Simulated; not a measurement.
Reactions of ClH3SSeSi (`S[SiH](Cl)[SeH]`).

Computed with an electronic-structure code on PBE0-D4/def2-TZVP structures; ΔE is electronic, products minus reactants. CCSD(T)/CBS adds triple-zeta CCSD(T) − MP2 to the extrapolated MP2 energy (def2 sets, frozen cores). This one scheme is used for every species, atoms too. For atomizations the MP2-based limit and the directly extrapolated one differ by several kJ/mol either way, and by 10 to 25 for some Ge, Se and Sn compounds, so smaller differences from it don't rank the levels. Functionals use def2-TZVPP. Open shells (•) are unrestricted, without spin–orbit coupling. Spin–orbit coupling would lower the free atoms: a little for Cl, S, Si; clearly for Se. Bonds to Se are less sure, by a few kJ/mol each and by 10 to 20 or more in all where they break to atoms, as the def2 sets lack core-valence functions. Scalar relativity is left out up to krypton. One conformer a species, not always the lowest.

| reaction | MP2/CBS(def2) (kJ/mol) | PBE-D4 (kJ/mol) | r2SCAN-D4 (kJ/mol) | HF/CBS(def2) (kJ/mol) |
| --- | --- | --- | --- | --- |
| `S[SiH](Cl)[SeH]` + CH₄ → `C[SiH](S)[SeH]` + HCl | 103 | 98 | 102 | 103 |
| `S[SiH](Cl)[SeH]` + `BO` → `BO[SiH](S)Cl` + H₂Se | -23 | -14 | -28 | -55 |
| `S[SiH](Cl)[SeH]` → Cl• + 3 H• + S• + Se• + Si• | 2093 | 2065 | 2062 | 1446 |
| `S[SiH](Cl)[SeH]` → `[SeH]`• + `S[SiH]Cl`• | 376 | 337 | 331 | 231 |
| `S[SiH](Cl)[SeH]` + NH₃ → `N[SiH](S)Cl` + H₂Se | 4 | 5 | -2 | -19 |
| `S[SiH](Cl)[SeH]` + CH₃OH → `CO[SiH](S)Cl` + H₂Se | -36 | -30 | -43 | -60 |
| `S[SiH](Cl)[SeH]` → `[SH]`• + `Cl[SiH][SeH]`• | 406 | 369 | 361 | 262 |
| `S[SiH](Cl)[SeH]` + CH₃OH → `OC[SiH](Cl)[SeH]` + H₂S | 80 | 71 | 73 | 76 |
| `S[SiH](Cl)[SeH]` + H₂ → `S[SiH2][SeH]` + HCl | 93 | 82 | 85 | 60 |

Question: Give the CCSD(T)/CBS values in the same order. (An estimate is asked.)

Answer: The calculation gave: 97, -29, 2058, 356, 0, -41, 384, 73, 81 kJ/mol.

Largest T1 diagnostic: 0.014, for `S[SiH]Cl`•.

Wall times of runs on species here (2 to 10 atoms): PBE-D4/def2-TZVPP single point (19 runs), 0.1 to 6 s each on 2 to 4 threads; r2SCAN-D4/def2-TZVPP single point (19 runs), 0.2 to 9.5 s each on 2 to 4 threads; PBE0-D4/def2-TZVP relaxation (19 runs), 0.15 to 57 s each on 2 to 4 threads, plus one NVIDIA H100 GPU for one of the runs; PBE0-D4/def2-TZVP vibrational analysis (17 runs), 0.15 s to 3.7 min each on 2 to 4 threads, plus one NVIDIA H100 GPU for one of the runs. They ran on various AMD EPYC and Arm Neoverse processors (where recorded). Some hosts and some GPUs were shared with other jobs. The program was a development build.
